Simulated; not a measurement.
Task: Rn, configuration [Hg] 6p5 7f1 (not the ground configuration). Method: Dirac Kohn-Sham, BLYP, spin-unpolarised, spherical densities, point nucleus; open shells fill j = l - 1/2 first; computed with a radial shooting solver on a logarithmic mesh with Libxc functionals. Some entries of the table are withheld. Estimate them.

orbital,occ.,eigenvalue (hartree),<1/r> (bohr^-1)
1s1/2,2,-3618.785,109.5
2s1/2,2,(1),27.30
2p1/2,2,-633.4644,27.21
2p3/2,4,-532.3137,21.08
3s1/2,2,-161.6848,9.983
3p1/2,2,-150.3449,9.884
3p3/2,4,-127.4668,8.273
3d3/2,4,(2),8.176
3d5/2,6,(3),7.830
4s1/2,2,-38.74953,(4)
4p1/2,2,-33.75875,4.146
4p3/2,4,-28.00699,3.589
4d3/2,4,-19.95045,3.400
4d5/2,6,-18.87958,3.279
4f5/2,6,(5),2.974
4f7/2,8,(6),2.929
5s1/2,2,-7.67183,1.824
5p1/2,2,-5.86460,1.706
5p3/2,4,-4.66021,1.502
5d3/2,4,-2.07756,1.249
5d5/2,6,-1.91487,1.204
6s1/2,2,-1.07900,0.7092
6p1/2,2,-0.64712,0.5986
6p3/2,3,-0.50246,0.5185
7f5/2,1,-0.01086,0.03388
7f7/2,0,-0.01085,0.03395

Result: 
(1) 2s1/2 eigenvalue (hartree): -658.5419
(2) 3d3/2 eigenvalue (hartree): -109.1242
(3) 3d5/2 eigenvalue (hartree): -104.3365
(4) 4s1/2 <1/r> (bohr^-1): 4.258
(5) 4f5/2 eigenvalue (hartree): -8.36195
(6) 4f7/2 eigenvalue (hartree): -8.10318

Timing: the run behind this took 0.33 s on one thread (processor not recorded).
